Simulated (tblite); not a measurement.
Write Cartesian coordinates for `CC#C[C@@H](CC)[Si@@H](C)P` as optimised with GFN2-xTB.

```
atom  x, y, z in Å
C1     3.754   -0.325    0.173
C2     2.327   -0.091    0.261
C3     1.149    0.116    0.353
C4    -0.279    0.346    0.405
C5    -0.705    1.344   -0.680
C6    -0.042    2.704   -0.502
Si7   -1.186   -1.340    0.192
C8    -3.069   -1.121    0.370
P9    -0.759   -2.000   -1.916
H10    4.095   -0.159   -0.849
H11    3.984   -1.352    0.458
H12    4.289    0.353    0.837
H13   -0.520    0.767    1.387
H14   -0.439    0.934   -1.660
H15   -1.790    1.463   -0.650
H16   -0.337    3.380   -1.302
H17    1.041    2.600   -0.516
H18   -0.331    3.148    0.449
H19   -0.686   -2.258    1.234
H20   -3.325   -0.584    1.278
H21   -3.481   -0.573   -0.472
H22   -3.565   -2.085    0.405
H23    0.613   -1.895   -1.780
H24   -0.750   -3.354   -1.634
```

Orientation and origin are arbitrary. Atoms count from 1 in this order. The C–Si distances run from 1.904 Å (Si7–C8, drawn single) to 1.927 Å (C4–Si7, drawn single), a spread of 0.023 Å. Of the pairs four or more bonds apart, C3···H17 is among the closest relative to their van der Waals radii: 2.63 Å, 91 % of the sum of Bondi's values. The 5 C–C bonds span 1.200 Å (C2≡C3, drawn triple) to 1.534 Å (C4–C5, drawn single), a spread of 0.334 Å. Si7 (SiH silicon) is distorted tetrahedral (angles from 105.7° to 114.5°).

Bonds between heavy atoms (Å): C1–C2 1.449, C2≡C3 1.200, C3–C4 1.447, C4–C5 1.534, C5–C6 1.524, C4–Si7 1.927, Si7–C8 1.904, Si7–P9 2.250.

Computed geometry: GFN2-xTB, gas phase.

Point group: C1 (no symmetry element, even within 0.4 Å). Its GFN2-xTB frequencies are all real (lowest 25 cm⁻¹). The numbers are those of one conformer (C3–C4–C5–C6 -61°, C3–C4–Si7–C8 176°, C4–Si7–P9–H 54° and 147°).

The run took 1.6 s on one thread of an Arm Neoverse V2 (shared host). That covers the optimisation of the geometry.
